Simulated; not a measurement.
Geometry optimisation, DFT PBE, scalar-relativistic, plane waves, PAW.

input.yaml

```yaml
crystal:
  lattice:
    - [7.4, 0.0, 0.0]
    - [-3.7, 6.408588, 0.0]
    - [0.0, 0.0, 15.9]
  atoms:
    - { symbol: Sn, position: [0.0, 0.0, 0.1540881] }
    - { symbol: S, position: [0.3333333, 0.1666667, 0.245283] }
    - { symbol: S, position: [0.1666667, 0.3333333, 0.0628931] }
    - { symbol: Sn, position: [0.0, 0.5, 0.1540881] }
    - { symbol: S, position: [0.3333333, 0.6666667, 0.245283] }
    - { symbol: S, position: [0.1666667, 0.8333333, 0.0628931] }
    - { symbol: Sn, position: [0.5, 0.0, 0.1540881] }
    - { symbol: S, position: [0.8333333, 0.1666667, 0.245283] }
    - { symbol: S, position: [0.6666667, 0.3333333, 0.0628931] }
    - { symbol: Sn, position: [0.5, 0.5, 0.1540881] }
    - { symbol: S, position: [0.8333333, 0.6666667, 0.245283] }
    - { symbol: S, position: [0.6666667, 0.8333333, 0.0628931] }
    - { symbol: Ag, position: [-0.0097696, -0.0191835, 0.3446541], spin: 1.0 }
magnetization:
  spin_polarized: true
basis:
  ecutwfc: 420.0
kpoints:
  mp_grid: { grid: [2, 2, 1] }
hamiltonian:
  xc: pbe
scf:
  occupations: { method: gaussian, width: 0.05 }
  lower_state_search: "off"
relax:
  f_tol: 0.03
  max_steps: 60
  adjacent_minimum: "off"
output:
  write_density: true
  write_potential: true
  elf: true
  volumetric_format: npy
```

Command:

```bash
$ dft run input.yaml --threads 4 --pin off --max-ram 10240MiB --backend cpu --events-out ev --progress --plain --runs-dir out
```

Task: Where does it end, and by what steps?

Result: The forces met the threshold. Limits of this set-up: coarse k mesh, slab without dipole correction. After 7 steps the energy has fallen by 0.283 eV; Sn1 moved furthest, 0.16 Å.

```
step  energy less start (eV)  largest force component (eV/Å)  accepted
   0                  0.0000                           1.336       yes
   1                 -0.0196                           0.866       yes
   2                 -0.2521                           0.358       yes
   3                 -0.2760                           0.128       yes
   4                 -0.2674                           0.248        no
   5                 -0.2824                           0.044       yes
   6                 -0.2830                           0.031       yes
   7                 -0.2833                           0.009       yes
```

```xyz
13
Lattice="7.4000 0.0000 0.0000 -3.7000 6.4086 0.0000 0.0000 0.0000 15.9000" Properties=species:S:1:pos:R:3
Sn 0.000 -0.004 2.292
S 1.834 1.032 3.965
S 0.000 2.151 0.915
Sn -1.820 3.211 2.456
S 0.000 4.321 3.976
S -1.794 5.344 0.939
Sn 3.700 -0.043 2.481
S 5.566 1.032 3.965
S 3.700 2.059 1.048
Sn 1.819 3.211 2.456
S 3.700 4.304 3.959
S 1.794 5.344 0.939
Ag 0.000 -0.043 5.489
```

Whether the end is a true minimum wasn't checked by a vibrational analysis.

Run time: 45 s on 4 threads of Intel(R) Xeon(R) 6975P-C (Granite Rapids), on a shared host, peak memory 1.7 GiB.
